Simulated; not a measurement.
All-electron atom: U2+ in [Rn] 5f4.

Calculated with a radial shooting solver on a logarithmic mesh with Libxc functionals: Dirac Kohn-Sham, PBE, spin-unpolarised, spherical densities, finite nucleus; open shells are shared between the two j in proportion to 2j + 1; Fermi nuclear charge, rms radius 5.8571 fm.

Energy parts (eV):
| part | energy |
|---|---|
| total | -763666.01 |
| kinetic | 933750.00 |
| electron-nucleus | -1968543.17 |
| Hartree | 284142.46 |
| exchange-correlation | -13015.30 |

Orbitals (lengths in bohr, moments of r in powers of bohr):
1s1/2: occ. 2; eigenvalue (eV) -115654.7; <r> 0.01366
2s1/2: occ. 2; eigenvalue (eV) -21608.93; <r> 0.05655
2p1/2: occ. 2; eigenvalue (eV) -20859.84; <r> 0.04577
2p3/2: occ. 4; eigenvalue (eV) -17033.10; <r> 0.05599
3s1/2: occ. 2; eigenvalue (eV) -5461.122; <r> 0.1472
3p1/2: occ. 2; eigenvalue (eV) -5115.388; <r> 0.1382
3p3/2: occ. 4; eigenvalue (eV) -4233.744; <r> 0.1566
3d3/2: occ. 4; eigenvalue (eV) -3677.736; <r> 0.1351
3d5/2: occ. 6; eigenvalue (eV) -3498.783; <r> 0.1405
4s1/2: occ. 2; eigenvalue (eV) -1397.681; <r> 0.3201
4p1/2: occ. 2; eigenvalue (eV) -1240.901; <r> 0.3183
4p3/2: occ. 4; eigenvalue (eV) -1011.093; <r> 0.3548
4d3/2: occ. 4; eigenvalue (eV) -759.1215; <r> 0.3516
4d5/2: occ. 6; eigenvalue (eV) -716.8369; <r> 0.3626
4f5/2: occ. 6; eigenvalue (eV) -385.7618; <r> 0.3521
4f7/2: occ. 8; eigenvalue (eV) -374.7487; <r> 0.3575
5s1/2: occ. 2; eigenvalue (eV) -316.9307; <r> 0.6684
5p1/2: occ. 2; eigenvalue (eV) -255.9835; <r> 0.6954
5p3/2: occ. 4; eigenvalue (eV) -201.7683; <r> 0.7748
5d3/2: occ. 4; eigenvalue (eV) -112.2137; <r> 0.8705
5d5/2: occ. 6; eigenvalue (eV) -104.2059; <r> 0.8991
5f5/2: occ. 1.71429; eigenvalue (eV) -13.6947; <r> 1.521
5f7/2: occ. 2.28571; eigenvalue (eV) -12.9221; <r> 1.574
6s1/2: occ. 2; eigenvalue (eV) -57.7465; <r> 1.489
6p1/2: occ. 2; eigenvalue (eV) -40.4601; <r> 1.670
6p3/2: occ. 4; eigenvalue (eV) -31.9300; <r> 1.908

The highest occupied level is 5f7/2 at -12.922 eV. The electron density at the nucleus is 6.135e+06 e/bohr^3. The density falls to 0.001 e/bohr^3 at r = 3.86 bohr. Summed over all electrons, <r^2> = 58.51 bohr^2, which gives a Langevin (diamagnetic) susceptibility term of -46.3 x 10^-6 cm^3/mol.

Cost: the run behind this took 0.26 s (wall time) on one thread (processor not recorded).
